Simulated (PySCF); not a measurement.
## Input and output

Ac(OCH3)3 (singlet). PySCF 2.14.0, RKS PBE0, Ac Stuttgart RSC 1997 with ECP60, O def2-SVP, C def2-SVP, H def2-SVP; non-relativistic Hamiltonian with scalar-relativistic core potentials where named; density fitting; no spin-orbit coupling. Purpose: level PBE0.

```python
mol = gto.M(atom='''
Ac    -0.00000     0.00000    -0.00667
O      2.26260     0.00258    -0.00034
C      3.65338    -0.00060     0.00616
H      4.07418     0.29475    -0.97718
H      4.06890     0.70631     0.75389
H      4.06952    -1.00158     0.24402
O     -1.13353     1.95818    -0.00034
C     -1.82617     3.16422     0.00616
H     -2.29235     3.38097    -0.97718
H     -2.64613     3.17061     0.75389
H     -1.16737     4.02510     0.24402
O     -1.12907    -1.96076    -0.00034
C     -1.82721    -3.16362     0.00616
H     -1.78183    -3.67572    -0.97718
H     -1.42277    -3.87693     0.75389
H     -2.90215    -3.02352     0.24402''',
    basis={'Ac': 'Stuttgart RSC 1997', 'O': 'def2-SVP', 'C': 'def2-SVP', 'H': 'def2-SVP'},
    ecp={'Ac': 'Stuttgart RSC 1997'},
    charge=0, spin=0)
mf = dft.RKS(mol, xc='PBE0')
mf.grids.atom_grid = (75, 302)  # f atoms: unpruned, at least (60, 302)
mf = mf.density_fit()  # fitting sets: Ac AutoAux, O def2-universal-JKFIT, C def2-universal-JKFIT, H def2-universal-JKFIT
mf.conv_tol = 1e-08; mf.max_cycle = 55
mf.kernel(dm0)  # dm0: converged density of the relaxed state
mf.nuc_grad_method().kernel()
```

Run from Python with OMP_NUM_THREADS=4; the lines above give its settings. Where DIIS fails, smearing, a level shift and second-order steps follow.
It took 18 s on 4 threads of Intel(R) Xeon(R) 6975P-C (Granite Rapids) (shared host), from an already converged density.

Where do the frontier levels lie, over both spins?

HOMO -6.80 eV, LUMO -1.46 eV. 

What are the Mulliken charges and spins?


```tsv
atom	charge (e)	spin (e)
Ac1	1.206	0.000
O2	-0.617	0.000
C3	0.150	0.000
H4	0.021	0.000
H5	0.022	0.000
H6	0.022	0.000
O7	-0.617	0.000
C8	0.150	0.000
H9	0.021	0.000
H10	0.022	0.000
H11	0.022	0.000
O12	-0.617	0.000
C13	0.150	0.000
H14	0.021	0.000
H15	0.022	0.000
H16	0.022	0.000
```

What forces act on the atoms (eV/Å)?


```
Ac   0.00  0.00  0.00
O    0.07  0.00  0.00
C   -0.29  0.00  0.00
H   -0.03 -0.01  0.04
H   -0.03 -0.03 -0.03
H   -0.03  0.04 -0.01
O   -0.03  0.07  0.00
C    0.14 -0.25  0.00
H    0.02 -0.02  0.04
H    0.04 -0.01 -0.03
H   -0.02 -0.05 -0.01
O   -0.03 -0.07  0.00
C    0.15  0.25  0.00
H    0.00  0.03  0.04
H   -0.01  0.04 -0.03
H    0.05  0.01 -0.01
```
Forces carry noise of the integration grid, about 0.01 to 0.03 eV/Å.

The geometry was relaxed with B3LYP (Ac Stuttgart RSC 1997 with ECP60, O def2-SVP, C def2-SVP, H def2-SVP).
